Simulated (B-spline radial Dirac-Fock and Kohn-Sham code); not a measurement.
## Core-hole lifetimes of Rn⁵⁺

System: Rn⁵⁺, configuration [Xe] 4f14 5d10 6s2 6p1.

The run's input, task.json:

```json
{"items": [{
  "Z": 86,
  "q": 5,
  "cfg": [[1, 0, 2], [2, 0, 2], [2, 1, 6], [3, 0, 2], [3, 1, 6], [3, 2, 10], [4, 0, 2], [4, 1, 6], [4, 2, 10], [4, 3, 14], [5, 0, 2], [5, 1, 6], [5, 2, 10], [6, 0, 2], [6, 1, 1]],
  "A": 222,
  "rrms": 5.6915,
  "do": ["binding", "quiet", "decay"],
  "holes": ["K", "L1", "L2", "L3", "M1", "M2", "M3", "M4", "M5", "N1", "N2", "N3", "N4", "N5", "N6", "N7"]
}]}
```

Run with: `python xray_run.py task.json out`

Model: one-electron (LDA, Dirac) transition rates at Dirac-Fock energies. Program: a radial B-spline solver.

Partial widths are in eV. Coster-Kronig decay leaves a hole in the same principal shell; its rates are the weakest part of the model, often 1.5 to 2.5 times too large and more for N holes. Holes without an open Auger channel, or with an unreliable SCF state, are not listed.

```
hole  radiative   Auger  Coster-Kronig   total  fluorescence yield  lifetime (fs)
   K       69.1    1.85              0    70.9               0.974        0.00928
  L1       1.73    2.14           11.2    15.1               0.115         0.0437
  L2       3.01    3.03          0.805    6.85               0.440         0.0961
  L3       2.60    4.24              0    6.84               0.380         0.0963
  M1     0.0739    1.45           17.0    18.6             0.00398         0.0355
  M2     0.0831    1.54           12.0    13.6             0.00612         0.0484
  M3     0.0908    2.05           8.44    10.6             0.00859         0.0622
  M4      0.114    2.80        0.00449    2.92              0.0389          0.225
  M5      0.106    2.97              0    3.08              0.0345          0.214
  N1    0.00343   0.313           11.7    12.0            0.000285         0.0547
  N2    0.00494   0.320           12.6    12.9            0.000382         0.0509
  N3    0.00344   0.356           7.86    8.22            0.000419         0.0801
  N4    0.00274   0.485           6.03    6.52            0.000420          0.101
  N5    0.00223   0.554           5.02    5.57            0.000400          0.118
  N6   5.09e-05  0.0792              0  0.0792            0.000642           8.31
  N7   4.67e-05  0.0770              0  0.0770            0.000607           8.54
```

Values without a named source are computed, but for edge energies of neutral atoms, which are taken from tables.
